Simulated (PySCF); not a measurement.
**Bond length, frequency and bond energy of SrAt by level of theory**

State: ²Σ⁺ (doublet), unpaired electrons σ ↑. Set-up: Sr def2-SVP with ECP28, At def2-SVP with ECP60; scalar-relativistic core potentials (PySCF 2.14). De refers to Sr + At in their high-spin ground configurations, without counterpoise correction. The functionals are run spin-unrestricted. A positive dipole means Sr(−)At(+).

| Level | Re (Å) | ωe (cm⁻¹) | De (eV) | μ (D) | CPU s a point (SCF and correlation, without the integrals) |
| --- | --- | --- | --- | --- | --- |
| UHF | 3.174 | 143 | 2.53 | -5.54 | 0.14 |
| UHF-MP2 | 3.128 | 149 | 2.74 | n/a | 0.27 |
| UHF-SCS-MP2 | 3.137 | 148 | 2.59 | n/a | n/a |
| UHF-CCSD | 3.134 | 149 | 2.54 | n/a | n/a |
| UHF-CCSD(T) | 3.131 | 149 | 2.56 | n/a | 10 |
| LDA | 3.032 | 157 | 3.29 | -4.92 | 0.41 |
| PBE | 3.086 | 148 | 2.95 | -4.91 | 1 |
| PBEsol | 3.057 | 152 | 3.14 | -4.89 | 0.46 |
| TPSS | 3.097 | 147 | 3.04 | -4.88 | 1 |
| r²SCAN | 3.091 | 151 | 3.19 | -5.28 | 0.96 |
| PBE0 | 3.084 | 150 | 2.96 | -5.16 | 1 |

The bond length runs from 3.032 Å (LDA) to 3.174 Å (UHF). De spans 2.53 eV (UHF, mean field) to 3.29 eV (LDA, local density). Correlation at CCSD(T) changes the Hartree–Fock bond energy by +0.03 eV; the triples alone change it by +0.02 eV.

Correlated steps freeze 4 core orbitals. Correlated levels converge slowly with the basis: in double zeta they bind strong bonds too weakly, by up to about 1 eV, and carry superposition errors of some tenths. These are scalar-relativistic numbers at best; spin–orbit coupling would shift them, the dissociation energy most. The state is the lowest determinant that a PBE0 search found; another state may lie lower at other levels.

The whole job (state search and all levels along the bond) took about 3 min on 1 thread of Arm Neoverse V1 (shared host), peak memory 0.54 GiB.
